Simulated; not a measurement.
All-electron atom: the bohrium ion Bh14+ in [Rn] 5f7.

Method: Dirac Kohn-Sham, relativistic LDA (MacDonald-Vosko exchange, VWN5 correlation), spin-unpolarised, spherical densities, finite nucleus; open shells fill j = l - 1/2 first; Fermi nuclear charge, rms radius 5.97 fm (estimated from 0.836 A^(1/3) + 0.57 fm); computed with a radial shooting solver on a logarithmic mesh with Libxc functionals.

Energy parts (eV):
part                       energy
total                 -1131637.53
kinetic                1531009.00
electron-nucleus      -3032989.93
Hartree                 383517.46
exchange-correlation    -13174.06

Orbitals (lengths in bohr, moments of r in powers of bohr; r(90%) holds 90 % of the orbital's charge):
| orbital | occ. | eigenvalue (eV) | r(90%) |
|---|---|---|---|
| 1s1/2 | 2 | -168051.3 | 0.0203 |
| 2s1/2 | 2 | -33646.15 | 0.0710 |
| 2p1/2 | 2 | -32703.85 | 0.0604 |
| 2p3/2 | 4 | -24473.12 | 0.0769 |
| 3s1/2 | 2 | -9116.284 | 0.173 |
| 3p1/2 | 2 | -8667.576 | 0.165 |
| 3p3/2 | 4 | -6694.948 | 0.195 |
| 3d3/2 | 4 | -5997.276 | 0.173 |
| 3d5/2 | 6 | -5638.317 | 0.181 |
| 4s1/2 | 2 | -2737.562 | 0.358 |
| 4p1/2 | 2 | -2522.506 | 0.356 |
| 4p3/2 | 4 | -1969.002 | 0.413 |
| 4d3/2 | 4 | -1633.488 | 0.411 |
| 4d5/2 | 6 | -1539.089 | 0.426 |
| 4f5/2 | 6 | -1095.767 | 0.411 |
| 4f7/2 | 8 | -1068.341 | 0.418 |
| 5s1/2 | 2 | -882.5182 | 0.696 |
| 5p1/2 | 2 | -788.5086 | 0.715 |
| 5p3/2 | 4 | -631.2863 | 0.824 |
| 5d3/2 | 4 | -492.5267 | 0.885 |
| 5d5/2 | 6 | -468.5827 | 0.917 |
| 6s1/2 | 2 | -341.4721 | 1.34 |
| 6p1/2 | 2 | -305.2382 | 1.41 |
| 5f5/2 | 6 | -303.2981 | 1.07 |
| 5f7/2 | 1 | -298.0149 | 1.09 |
| 6p3/2 | 4 | -262.9009 | 1.60 |

The highest occupied level is 6p3/2 at -262.90 eV. For comparison, the ionisation energy in NIST's Atomic Spectra Database is 318 eV (theoretical). In exact Kohn-Sham theory the highest level is minus the ionisation energy, but local and semilocal functionals leave it too shallow, through self-interaction and a potential that decays too fast; potentials with the right tail come closer.

Beside tabulated values, note that spin-unpolarised runs miss the spin-polarisation part of the exchange energy of open shells.

The run behind this took 0.17 s of wall time on one thread (processor not recorded).
